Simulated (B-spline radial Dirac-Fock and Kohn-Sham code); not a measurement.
# Run log: Sg

ΔSCF core binding energies without Breit or QED terms, calculated with a B-spline atomic structure program. Keys: rel is the Hamiltonian (dirac, or spin-free x2c and nr, where L3 and M5 stand for the whole 2p and 3d shells), method is hf or an exchange,correlation pair (spin-unpolarised, also for the hole states), nuc the nuclear model, radius_factor scales its radius, rmax is the box in bohr, h the logarithmic mesh step, order the B-spline order, points the quadrature points per cell, c_factor scales the speed of light, and damp, ndamp, maxit and tol steer the iteration. The run stops when the commutator error falls below 10·tol·max(1, Z/10), or the numerical noise floor, and the energy has settled to about 1e-8 Ha; the virial ratio is −V/T.

Input (task.json):

```json
{"items": [{"Z": 106, "q": 0, "cfg": [[1, 0, 2], [2, 0, 2], [2, 1, 6], [3, 0, 2], [3, 1, 6], [3, 2, 10], [4, 0, 2], [4, 1, 6], [4, 2, 10], [4, 3, 14], [5, 0, 2], [5, 1, 6], [5, 2, 10], [5, 3, 14], [6, 0, 2], [6, 1, 6], [6, 2, 4], [7, 0, 2]], "A": 269, "rrms": 5.9666, "do": "settings", "holes": ["K", "L3", "M5"],
  "settings": [{"rel": "dirac", "method": "hf", "nuc": "sphere", "radius_factor": 1.2, "rmax": 45.0, "h": 0.3, "order": 8, "points": 10, "c_factor": 1.0, "maxit": 60, "damp": 0.2, "ndamp": 3, "tol": 1e-08}]}]}
```

Command: `python xray2_run.py task.json out`

Ground-state iterations:

```
iter   energy (Ha)        error
   1   -40697.35778931  6.56e+00
   2   -40701.38581664  4.51e-01
   3   -40702.26129093  1.83e-01
   4   -40702.55912785  1.19e-01
   5   -40702.51798127  1.31e-01
   6   -40702.83073727  1.81e-03
   7   -40702.83079599  6.61e-04
   8   -40702.83081109  1.82e-04
   9   -40702.83081166  4.28e-05
  10   -40702.83081171  8.04e-06
  11   -40702.83081171  6.43e-07
```

The ground state converged in 11 iterations, with total energy -40702.83081 Ha, virial ratio 1.74429 and highest orbital energy -7.00 eV. ΔSCF binding energies: K (1s) 165760.4 eV, L3 (2p3/2) 24018.6 eV, M5 (3d5/2) 5310.4 eV.
